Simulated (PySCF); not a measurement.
Identify the compound

Molecular formula: C₅H₁₀OSi. Simulated spectra:

¹H NMR (500 MHz, computed): δ 5.09 (q, 2H), 2.09 (m, 1H), 1.86 (m, 2H), 0.61 (m, 2H), 0.26 (t, 3H).

¹³C{¹H} NMR (computed): δ 54.6 (C), 34.0 (CH2), 7.0 (CH), -2.2 (CH3).

All values are calculated (PySCF 2.14): GIAO PBE0/pcSseg-1 shieldings, geometry: GFN2-xTB. Gas phase, one computed conformer, no relativistic terms, fast rotation and ring inversion assumed for equivalent nuclei.

Scale: TMS for ¹H (σ = 31.72 ppm) and ¹³C (σ = 186.93 ppm) (reference shieldings calculated alike).

Question: Which candidate is it?
A. C[SiH2]O[C@]12C[C@H]1C2
B. CC(=O)[C@@H]1C[C@@H]1[SiH3]
C. CC1=CC[Si@]1(C)O
D. C=C/C=C/CO[SiH3]
E. [SiH3]O/C=C\C1CC1

Answer: A. 

1. Rings plus π bonds: 2 (2 rings in the answer).
2. 4 carbon signals for 5 carbons: some carbons are equivalent by symmetry or fast rotation.
3. Carbon types of the structure: 1 × C, 1 × CH, 2 × CH2, 1 × CH3, leaving 2 H on heteroatoms.
4. δC 54.6, 34.0, 7.0: three-membered-ring carbon.
5. δC -2.2: methyl carbon bonded to Si; an electropositive neighbour leaves it electron-rich and shielded.
6. δH 5.09: hydrogen on a silicon bonded to C, O.
7. δH 2.09, 1.86, 0.61: hydrogen on a three-membered-ring carbon.
8. δH 0.26: hydrogen on a methyl carbon bonded to Si; an electropositive neighbour shields it, as in TMS itself.

The others: C=C/C=C/CO[SiH3] would give 5 carbon signals, not 4; CC1=CC[Si@]1(C)O would give 5 carbon signals, not 4; [SiH3]O/C=C\C1CC1 would give 6 signals for carbon-bound and other non-exchanging H, not 5; CC(=O)[C@@H]1C[C@@H]1[SiH3] would give 5 carbon signals, not 4.

Shifts are as computed. Against solution values, carbons near 30 ppm lie about +3 ppm off and those near 130 ppm about +5 ppm. Of 1309 compounds with measured shifts, 239 miss one by over three times the rms of a fit or turn the order of signals round; such compounds aren't used in these exercises. Multiplicities follow the n + 1 count of equivalent neighbours, as no J values were calculated; m marks all less simple cases, F and P coupling included.

Time and hardware: 5 timed runs behind this (PBE0/pcSseg-1 NMR shielding; inputs of 17 atoms) needed 45 to 65 s of wall time each (median 46 s), on one thread of Arm Neoverse N1 or Intel Xeon at 2.5 GHz (where recorded). Some hosts were shared, so the times are rough.
